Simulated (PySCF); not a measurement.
Someone meant to run PBE/6-31G run with PySCF on C2H6ClGe (SMILES [CH3][Ge]([CH3])[Cl]), doublet, geometry from GFN2-xTB.

Input for PySCF:
```python
from pyscf import gto, scf, dft

mol = gto.Mole()
mol.atom = '''
    C    -1.45833085   -1.39156728   -0.23023564
    Ge    0.02710863   -0.18017114    0.51129240
    C     1.79381290   -0.91809953   -0.23573081
    Cl   -0.23723791    1.62170656   -0.66474145
    H    -2.43809854   -0.98276733   -0.00769678
    H    -1.37717453   -2.38718807    0.19169806
    H    -1.32048305   -1.43441040   -1.30670379
    H     1.66029738   -1.02566236   -1.30822737
    H     2.61142499   -0.23264738   -0.04033780
    H     2.01670944   -1.88285872    0.20631392
'''
mol.basis = '6-31g'
mol.spin = 1
mol.verbose = 3
mol.build()

mf = dft.UKS(mol)
mf.xc = 'pbe,'
mf.kernel()
```

The log (banner, timings and long lists left out):

```
converged SCF energy = -2613.24131600964  <S^2> = 0.75130996  2S+1 = 2.0013095
```

Question: Find the mistake and give the fix.

Answer: A comma was put behind the name, which keeps the exchange part alone. The run ends without an error, but with the wrong result: -2613.24132 Eh against -2616.01659 Eh for the correct input (2.78 Eh). Signs: functional in use pbe, in place of pbe. Mend: 'pbe'.
```diff
 mf = dft.UKS(mol)
-mf.xc = 'pbe,'
+mf.xc = 'pbe'
 mf.kernel()
```
